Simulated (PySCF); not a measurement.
How the method moves the HOMO and LUMO of `[NH3+][AlH2-][CH]1CC1`

Species: C₃H₁₀AlN.
Cartesian coordinates in Å at the PBE0-D3(BJ)/def2-SVP level; atoms count from 1:
```
atom  x, y, z in Å
N1     2.2011    0.2920   -0.1845
Al2    0.6525    0.4289    1.1869
C3    -0.6658   -0.6915    0.2469
C4    -2.0925   -0.2193    0.0723
C5    -1.1823   -0.2372   -1.1090
H6     2.5666   -0.6596   -0.2412
H7     1.8399    0.5324   -1.1094
H8     2.9862    0.9131    0.0146
H9     1.3941   -0.1326    2.4983
H10    0.3537    2.0086    1.0838
H11   -0.5836   -1.7838    0.3337
H12   -2.8972   -0.9603    0.1078
H13   -2.3757    0.7538    0.4883
H14   -0.8492    0.7283   -1.5115
H15   -1.3636   -0.9900   -1.8835
```

Basis pcSseg-1 throughout (PySCF), one geometry. Isolated species at its PBE0-D3(BJ)/def2-SVP geometry (one conformer only).

Task: How do the orbital energies, the gap and the dipole change with the method?

Result: 
| method | kind | HOMO (eV) | LUMO (eV) | gap (eV) | μ (D) | SCF cycles |
| --- | --- | --- | --- | --- | --- | --- |
| BLYP | GGA | -5.47 | -0.87 | 4.60 | 5.23 | 13 |
| OPBE | GGA | -5.57 | -0.61 | 4.96 | 5.25 | 14 |
| B97-D | GGA | -5.57 | -0.74 | 4.83 | 5.26 | 14 |
| PBE | GGA | -5.60 | -0.86 | 4.75 | 5.25 | 13 |
| KT2 | GGA | -5.68 | -0.96 | 4.71 | 5.15 | 14 |
| KT3 | GGA | -5.68 | -1.02 | 4.66 | 5.14 | 14 |
| BP86 | GGA | -5.70 | -0.78 | 4.93 | 5.27 | 14 |
| LDA | LDA | -5.71 | -0.99 | 4.72 | 5.29 | 14 |
| B97-2 | global hybrid | -6.59 | 0.01 | 6.60 | 5.28 | 13 |
| B3LYP | global hybrid | -6.62 | -0.34 | 6.28 | 5.28 | 13 |
| PBE0 | global hybrid | -6.84 | 0.00 | 6.84 | 5.29 | 12 |
| mPW1PW91 | global hybrid | -6.87 | -0.01 | 6.86 | 5.29 | 12 |
| BHandHLYP | global hybrid | -7.98 | 0.69 | 8.67 | 5.31 | 11 |
| CAM-B3LYP | range-separated hybrid | -8.19 | 0.84 | 9.03 | 5.31 | 12 |
| wB97X-D | range-separated hybrid | -8.72 | 1.81 | 10.52 | 5.30 | 13 |
| LC-wPBE | range-separated hybrid | -9.57 | 2.18 | 11.75 | 5.36 | 12 |
| HF | Hartree–Fock | -9.76 | 2.87 | 12.63 | 5.38 | 9 |

The HOMO spans 4.30 eV, from BLYP down to HF, and the gap runs from 4.60 eV (BLYP) to 12.63 eV (HF). Over the methods BLYP (0 %), OPBE (0 %), B97-D (0 %), PBE (0 %), KT2 (0 %), KT3 (0 %), BP86 (0 %), LDA (0 %), B97-2 (21 %), B3LYP (20 %), PBE0 (25 %), mPW1PW91 (25 %), BHandHLYP (50 %), HF (100 %), a straight line through the gap against the share of exact exchange rises by 0.79 eV for each 10 % (correlation coefficient 0.999). The dipole ranges from 5.14 D (KT3) to 5.38 D (HF). This basis has no diffuse functions.

Time and hardware: 17 timed runs behind this (inputs of 15 atoms) needed 8.4 to 26 s of wall time each (median 22 s), on one thread of Arm Neoverse N1 or Arm Neoverse V1. Among them: HF/pcSseg-1 NMR shielding, 8.4 s; mPW1PW91/pcSseg-1 NMR shielding, 12 s; wB97X-D/pcSseg-1 NMR shielding, 17 s; BLYP/pcSseg-1 NMR shielding, 25 s; BP86/pcSseg-1 NMR shielding, 26 s; KT2/pcSseg-1 NMR shielding, 26 s. The times give a sense of scale, and aren't a controlled comparison. The hosts were shared, so the times are rough.
